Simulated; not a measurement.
The mean radii <r> (bohr) of the occupied orbitals of an atom or ion are listed with their occupations. Calculated with a radial shooting solver on a logarithmic mesh with Libxc functionals: scalar-relativistic Kohn-Sham, r2SCAN, spin-polarised, spherical densities, finite nucleus; meta-GGA in the generalised Kohn-Sham scheme; Fermi nuclear charge, rms radius of each element as measured or else 0.836 A^(1/3) + 0.57 fm.

| orbital | occ. | <r> |
|---|---|---|
| 1s up | 1 | 0.01220 |
| 1s down | 1 | 0.01220 |
| 2s up | 1 | 0.05114 |
| 2s down | 1 | 0.05114 |
| 2p up | 3 | 0.04873 |
| 2p down | 3 | 0.04873 |
| 3s up | 1 | 0.1321 |
| 3s down | 1 | 0.1321 |
| 3p up | 3 | 0.1381 |
| 3p down | 3 | 0.1381 |
| 3d up | 5 | 0.1263 |
| 3d down | 5 | 0.1262 |
| 4s up | 1 | 0.2838 |
| 4s down | 1 | 0.2839 |
| 4p up | 3 | 0.3087 |
| 4p down | 3 | 0.3087 |
| 4d up | 5 | 0.3192 |
| 4d down | 5 | 0.3192 |
| 4f up | 7 | 0.3096 |
| 4f down | 7 | 0.3094 |
| 5s up | 1 | 0.5773 |
| 5s down | 1 | 0.5756 |
| 5p up | 3 | 0.6492 |
| 5p down | 3 | 0.6471 |
| 5d up | 5 | 0.7365 |
| 5d down | 5 | 0.7331 |
| 6s up | 1 | 1.138 |
| 6s down | 1 | 1.138 |
| 5f up | 5 | 0.9008 |
| 6p up | 2 | 1.298 |

Name the element and its charge. Open shells, if any, are filled with parallel spins first.

Answer. Z = 99, einsteinium, charge +12: Es12+ in [Hg] 5f5 6p2. The 1s radius gives Z: for a bare nucleus <r> = (2 gamma + 1)/(2Z) with gamma = sqrt(1 - (Z/c)^2), 0.01203 bohr for Z = 99, and screening makes it slightly larger (0.01220 here). The occupations add up to 87, and the charge is Z minus that.

Time and hardware: the run behind this took 0.35 s (wall time) on one thread (processor not recorded).
